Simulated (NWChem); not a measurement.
Species: GaH5O; SMILES of its parts O.[GaH3]

```xyz
7

Ga     0.0000    -0.4992    -0.0072
H      1.3613    -0.5979     0.7955
H     -1.3489    -0.5984     0.8161
H     -0.0119    -0.8293    -1.5445
O     -0.0001     1.6813    -0.0784
H      0.7709     2.0247     0.3905
H     -0.7702     2.0255     0.3915
```
Atoms are numbered in this order, from 1.

Program: NWChem. Medium grid unless said otherwise, to which SCAN and Minnesota functionals are sensitive. All runs use the structure optimised with PBE0/def2-SVP.

Question: Among these, which level gives the highest value of “highest occupied level (eV)”?
(A) r2SCAN0/def2-TZVP
(B) N12/def2-TZVP
(C) LRC-wPBEh/def2-TZVP
(D) Hartree-Fock/def2-TZVP

Answer: B, N12/def2-TZVP. Values: Hartree-Fock/def2-TZVP -10.83; LRC-wPBEh/def2-TZVP -9.61; r2SCAN0/def2-TZVP -7.95; N12/def2-TZVP -6.29
